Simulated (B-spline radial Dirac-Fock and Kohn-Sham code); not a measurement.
# The N7-O45O45 Auger spectrum of U

System: neutral uranium, configuration [Rn] 5f3 6d1 7s2.

Calculated with an atomic code on a B-spline grid, using multi-electron Dirac-Fock with separately optimised hole states, Breit and Lamb-shift corrections added in first order. The two-hole levels come from diagonalising the Coulomb interaction among the jj configurations; intensities are independent-particle Coulomb rates. Kinetic energies are from the vacuum level. Correlation and solid-state effects are left out. Open outer shells are spectators and are not coupled to the holes.

```
kinetic energy (eV)  J  leading jj holes (weight)  leading LS term (weight)  intensity (%)
              141.2  0                O4O4 (0.96)                ¹S0 (0.61)            6.0
              146.6  2                O4O4 (0.98)                ³F2 (0.53)            2.6
              152.5  4                O4O5 (0.98)                ¹G4 (0.90)           43.4
              153.0  1                O4O5 (1.00)                ³P1 (1.00)            2.5
              154.0  2                O4O5 (0.97)                ³P2 (0.51)            5.3
              155.9  3                O4O5 (1.00)                ³F3 (1.00)            5.7
              157.9  0                O5O5 (0.96)                ³P0 (0.61)            6.1
              161.7  2                O5O5 (0.99)                ¹D2 (0.49)           12.1
              163.6  4                O5O5 (0.98)                ³F4 (0.90)           16.3
```

The strongest line, by its leading LS label ¹G4, lies at 152.5 eV. The mean weight of the leading component is 0.98 in jj and 0.73 in LS coupling, so jj labels describe these levels better.
